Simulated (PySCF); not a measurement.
CH3OS, charge -1, singlet, geometry from GFN2-xTB (a state made from the parent by changing its charge) (in this run its highest filled SCF level lies above zero, so its values depend strongly on the basis, on diffuse functions most of all). Base run: SVWN5/STO-3G (PySCF).

Here is a job for PySCF.
```python
from pyscf import gto, scf, dft

mol = gto.M(
    atom='''
C    -1.428612    0.330961    0.086486
S     0.217710   -0.492669   -0.169667
O     1.290266    0.557391    0.224898
H    -1.540656    0.620627    1.130924
H    -2.188464   -0.397162   -0.187455
H    -1.504687    1.214335   -0.546896
''',
    basis='sto-3g',
    charge=-1,
    spin=0,
    verbose=4,
)

mf = dft.RKS(mol)
mf.xc = 'lda,vwn'
mf.kernel()
```

Variants of this job, named by their change:

```
change                                                            ΔE vs base (kcal/mol)  <S^2>  SCF cycles        outcome
----------------------------------------------------------------  ---------------------  -----  ----------  -------------
base                                                                              0.000  0.000          11      converged
charge = -1; multiplicity = 3; reference = restricted open-shell                   94.8  2.000          15      converged
reference = unrestricted                                                          0.000  0.000          10      converged
charge = -2; multiplicity = 2                                                     453.3  0.751          10      converged
charge = 0; multiplicity = 4; reference = restricted open-shell                       -      -          50  not converged
charge = 0; multiplicity = 2                                                     -137.3  0.751          11      converged
charge = -1; multiplicity = 5                                                     273.1  6.001          10      converged
charge = -1; multiplicity = 3                                                      94.6  2.001          11      converged
charge = 0; multiplicity = 4                                                          -      -          50  not converged
charge = -2; multiplicity = 2; reference = restricted open-shell                  453.4  0.750          12      converged
charge = 1; multiplicity = 1                                                       7.80  0.000          11      converged
```

Open shells are given as the SCF converged; they aren't shown to be the lowest states, and a large step between rows can be another state.

All states are at the same geometry, so the differences are vertical. Another spin state of an ion may lie lower. Anions depend strongly on diffuse functions, and one that lies above the neutral species isn't bound at this level. A row whose <S^2> is well above S(S+1) is a mixture of spin states.
